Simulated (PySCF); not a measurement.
FK, charge +1, doublet, at the geometry of the source list (a state made from the parent by changing its charge; the spin is typed, not shown lowest).

Input for PySCF:
```python
from pyscf import gto, scf, dft

mol = gto.M(
    atom='''
K    -0.539800   -0.445200   -0.729200
F     0.539800    0.445200    0.729200
''',
    basis='def2-svpd',
    charge=1,
    spin=1,
    verbose=4,
)

mf = dft.UKS(mol)
mf.xc = 'b97m_v'
mf.grids.atom_grid = (99, 590)
mf.grids.prune = None
mf.kernel()
```

Problem. What does this run give for the total energy, number of basis functions?

Solution. 
```yaml
total_energy: -699.1041 Eh
number_of_basis_functions: 50
```

These values belong to the state on which the SCF converged, which isn't shown to be the lowest.

Problem. Roughly what does it cost on one core?

Solution. around 27 core-seconds (rough).
